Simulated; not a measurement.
def2 core potentials replace the inner electrons of Sn.

Cartesian coordinates (Å):
```xyz
53

Sn     3.0181    -0.0106    -0.4680
Sn     1.4038     2.8180    -0.0434
Sn    -1.8587     2.8251    -0.4699
Sn    -3.4969     0.0082    -0.0220
Sn    -1.8754    -2.8209    -0.4515
Sn     1.3873    -2.8275    -0.0203
O      2.3559     1.3281     1.0542
O     -0.3656     2.9050     1.0542
O     -2.6624     1.5784     1.0631
O     -2.6734    -1.5599     1.0743
O     -0.3853    -2.8975     1.0730
O      2.3476    -1.3318     1.0618
Sn     1.7570     0.0025     2.6625
Sn    -1.2019     1.7148     2.6437
Sn    -1.2121    -1.6945     2.6555
O     -0.2154     0.0042     1.8429
O      0.6999     1.6258     3.6432
O     -2.0779     0.0171     3.6453
O      0.7058    -1.6340     3.6250
O      2.2038     1.5597    -1.5716
O     -0.0895     2.8922    -1.5681
O     -2.8206     1.3281    -1.5570
O     -2.8284    -1.3250    -1.5479
O     -0.1050    -2.9049    -1.5470
O      2.1950    -1.5851    -1.5596
Sn     0.7444     1.6911    -3.1486
Sn    -2.2155    -0.0060    -3.1356
Sn     0.7354    -1.7204    -3.1353
O     -0.2441    -0.0085    -2.3260
O     -1.1753     1.6020    -4.1268
O     -1.1852    -1.6288    -4.1124
O      1.6090    -0.0204    -4.1351
H      4.7217    -0.0150    -0.6142
H      2.2545     4.2954     0.0809
H     -2.7078     4.3012    -0.6119
H     -5.1994     0.0150     0.1254
H     -2.7336    -4.2926    -0.5851
H      2.2309    -4.3078     0.1150
H     -1.9245     2.9560     3.5847
H     -1.9427    -2.9199     3.6108
H      1.0581     2.2866     4.2660
H     -2.8398     0.0231     4.2561
H      0.9989    -2.1828     4.3768
H      1.4568     2.9192    -4.1129
H     -3.6408    -0.0050    -4.0917
H      1.4407    -2.9581    -4.0927
H     -1.5278     2.2121    -4.8028
H     -1.5376    -2.2355    -4.7914
H      2.3364    -0.0247    -4.7865
C      3.5501     0.0022     3.8397
H      4.1045    -0.9280     3.6180
H      3.2781     0.0484     4.9104
H      4.1489     0.8860     3.5524
```
Charge +2, spin multiplicity 1.

Predict the LUMO, total energy, HOMO–LUMO gap and HOMO from CAM-B3LYP-D3(BJ)/def2-SVP // PBE-D3(BJ)/def2-SVP.


| Item | Result |
|---|---|
| LUMO | -6.44 eV |
| total energy | -4124.7871 Ha |
| HOMO–LUMO gap | 8.02 eV |
| HOMO | -14.45 eV |
